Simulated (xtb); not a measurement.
Sc(acac)3 (C15H21O6Sc), SMILES CC1=CC(C)=[O]->[Sc]23([O]1)([O]C(C)=CC(C)=[O]->2)[O]C(C)=CC(C)=[O]->3. All values are semi-empirical tight-binding results from xtb (GFN2-xTB unless named), good for trends rather than for accurate numbers. Geometry optimised at GFN2-xTB. The values are those of a single conformer.

Optimised geometry:

```xyz
43

Sc     0.0012     0.0050    -0.0013
C     -2.4250    -3.6226    -0.0620
C     -1.3203    -2.6707     0.3539
C     -0.4412    -3.0961     1.3561
C      0.6119    -2.3027     1.8246
C      1.4974    -2.8801     2.9116
O      0.8743    -1.1400     1.4070
O     -1.2571    -1.5515    -0.2278
H     -3.0287    -3.8966     0.8000
H     -3.0521    -3.1450    -0.8103
H     -1.9935    -4.5301    -0.4787
H     -0.5812    -4.0761     1.7852
H      0.9136    -3.0412     3.8154
H      1.9074    -3.8364     2.5954
H      2.3070    -2.1872     3.1255
C      3.1777    -1.1111    -2.7780
C      2.4356    -0.2949    -1.7377
C      3.0445     0.8781    -1.2779
C      2.4560     1.7091    -0.3180
C      3.2161     2.9549     0.0936
O      1.3381     1.4934     0.2288
O      1.3114    -0.7191    -1.3486
H      4.1744    -1.3599    -2.4215
H      2.6242    -2.0233    -2.9852
H      3.2774    -0.5348    -3.6955
H      4.0072     1.1531    -1.6798
H      4.1615     2.6760     0.5535
H      3.4290     3.5699    -0.7777
H      2.6227     3.5228     0.8054
C     -2.4086     2.6230    -2.5285
C     -1.9331     1.9240    -1.2698
C     -2.6056     2.2090    -0.0762
C     -2.2508     1.6308     1.1477
C     -3.0631     2.0161     2.3687
O     -1.3012     0.8132     1.3059
O     -0.9591     1.1263    -1.3711
H     -2.3600     3.7017    -2.3986
H     -1.7814     2.3281    -3.3656
H     -3.4409     2.3508    -2.7366
H     -3.4314     2.9028    -0.1006
H     -2.9492     3.0796     2.5673
H     -4.1176     1.8119     2.1986
H     -2.7149     1.4501     3.2288
```

For metal compounds this method's bond lengths and energies can be far off.

| Item | Result |
|---|---|
| point group as xtb finds it | D3 |
| orbital gap | 2.46 eV |
| zero-point energy | 205.4 kcal/mol |
| G − E(el) at 298.15 K (modified RRHO) | 169.3 kcal/mol |

**Question.** Give the atomic charges and the Wiberg bond orders between heavy atoms. (The exact figures need the calculation; the answer reports its results.)

**Answer.** charges (e) Sc1 0.94, C2 -0.13, C3 0.23, C4 -0.15, C5 0.23, C6 -0.13, O7 -0.39, O8 -0.39, H9 0.06, H10 0.07, H11 0.06, H12 0.04, H13 0.07, H14 0.06, H15 0.07, C16 -0.13, C17 0.23, C18 -0.15, C19 0.23, C20 -0.13, O21 -0.39, O22 -0.39, H23 0.06, H24 0.07, H25 0.07, H26 0.04, H27 0.06, H28 0.06, H29 0.07, C30 -0.13, C31 0.23, C32 -0.15, C33 0.23, C34 -0.13, O35 -0.39, O36 -0.39, H37 0.06, H38 0.07, H39 0.06, H40 0.04, H41 0.06, H42 0.06, H43 0.07. Bond orders C2–C3 0.99, C3–C4 1.33, C4–C5 1.33, C5–C6 0.99, Sc1–O7 0.46, C5–O7 1.46, Sc1–O8 0.46, C3–O8 1.46, C16–C17 0.99, C17–C18 1.33, C18–C19 1.33, C19–C20 0.99, Sc1–O21 0.46, C19–O21 1.46, Sc1–O22 0.46, C17–O22 1.46, C30–C31 0.99, C31–C32 1.33, C32–C33 1.33, C33–C34 0.99, Sc1–O35 0.46, C33–O35 1.46, Sc1–O36 0.46, C31–O36 1.46.
